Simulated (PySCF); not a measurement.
Al(F)(Cl)2(OH2) (AlCl₂FH₂O), SMILES O.[F][Al]([Cl])[Cl] (of its parts, which are bonded in the computed structure), neutral, multiplicity 1.

Geometry optimised at B3LYP-D3(BJ)/def2-SVP. The structure was generated by enumeration; whether it is a known compound was not checked.

Level of theory: C-PCM-PBE0/def2-SVP (PySCF).

The values are the electrostatic part of the solvation free energy, E(continuum) − E(gas) at the gas-phase geometry, in a cavity of scaled van der Waals radii (PySCF's table); cavitation and dispersion terms are not included. A continuum can't describe solvent molecules that bind to the metal. In vacuum the orbital gap is 8.21 eV. The dipole moment in vacuum is 5.21 D.

Computed values in water (ε = 78.36), ethylethanoate (ε = 5.99), chlorobenzene (ε = 5.70):
```csv
solvent,ε,ΔG(elec) (kcal/mol),dipole (D),gap (eV)
water,78.36,-15.6,6.10,9.28
ethylethanoate,5.99,-13.0,5.95,9.18
chlorobenzene,5.70,-12.8,5.94,9.17
```
